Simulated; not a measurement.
Input (PBE0/def2-SVP):

Input:
```yaml
crystal:
  periodic: [false, false, false]
  atoms:
    - {symbol: Ru, position_ang: [0.00000000, 0.00000000, 0.00000000]}
basis:
  gaussian:
    orbitals: def2-SVP
hamiltonian:
  xc: {name: PBE0}
magnetization: {spin_polarized: true, initial_magnetization: 4}
scf: {lower_state_search: full}
```

Output:

```
Functional definition: PBE0
integrals: 0.01 GiB planned
223 factors; integrals over basis functions are off by at most 2.4e-4 eV
mean field: 0.08 GiB planned
mean field evaluation 1: about -2576.4443 eV, gradient 1.7e1 eV
mean field evaluation 2: about -2576.4446 eV, gradient 1.7e1 eV
mean field evaluation 4: about -2578.1303 eV, gradient 2.4e0 eV
mean field evaluation 8: about -2578.7616 eV, gradient 3.2e0 eV
mean field evaluation 16: about -2578.8338 eV, gradient 6.7e-2 eV
mean field evaluation 32: about -2578.4041 eV, gradient 3.6e0 eV
mean field evaluation 64: about -2578.7601 eV, gradient 3.6e0 eV
mean field evaluation 96: about -2578.8339 eV, gradient 2.0e-4 eV
mean field evaluation 128: about -2577.9625 eV, gradient 6.6e-3 eV
mean field evaluation 160: about -2577.9904 eV, gradient 1.7e0 eV
mean field evaluation 192: about -2578.5447 eV, gradient 3.6e0 eV
mean field -2578.83394330 eV, -94.7703994200 hartree, gradient 2.4e-6 eV, S^2 6.000793; 18 other end points of the search recorded, 0 dependent functions left out
reference -2578.83396760 eV, -94.7704003128 hartree; 10, 6 occupied and 21, 25 virtual orbitals, 223 factors
Total energy: -2578.83396760 eV, -94.7704003128 hartree
```
